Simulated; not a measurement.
Charge is removed step by step from the 7s1/2 level of neutral lawrencium, starting from [Rn] 5f14 7s2 7p1. Calculated with a radial shooting solver on a logarithmic mesh with Libxc functionals: Dirac Kohn-Sham, PBE, spin-unpolarised, spherical densities, finite nucleus; open shells are shared between the two j in proportion to 2j + 1; Fermi nuclear charge, rms radius 5.95 fm (estimated from 0.836 A^(1/3) + 0.57 fm).

removed (e)  E - E(0) (eV)  eigenvalue (eV)  E minus straight line (eV)
0                    0.000           -6.495                       0.000
0.1                  0.677           -7.051                      -0.265
0.2                  1.411           -7.619                      -0.474
0.3                  2.201           -8.198                      -0.626
0.4                  3.050           -8.788                      -0.719
0.5                  3.959           -9.387                      -0.753
0.6                  4.928           -9.995                      -0.726
0.7                  5.958          -10.611                      -0.639
0.8                  7.051          -11.236                      -0.489
0.9                  8.206          -11.867                      -0.276
1                    9.424          -12.506                       0.000

Removing the whole electron costs 9.424 eV by Delta-SCF, against 6.495 eV from minus the eigenvalue at the starting occupation. Slater's transition state (half an electron removed) gives 9.387 eV. Integrating minus the eigenvalue over the occupation (Janak's theorem) gives 9.424 eV. The mean slope of the eigenvalue, de/dn, is 6.01 eV per electron.

Run times: 11 timed runs behind this took 0.28 to 0.3 s of wall time each (median 0.29 s), on one thread (processor not recorded).
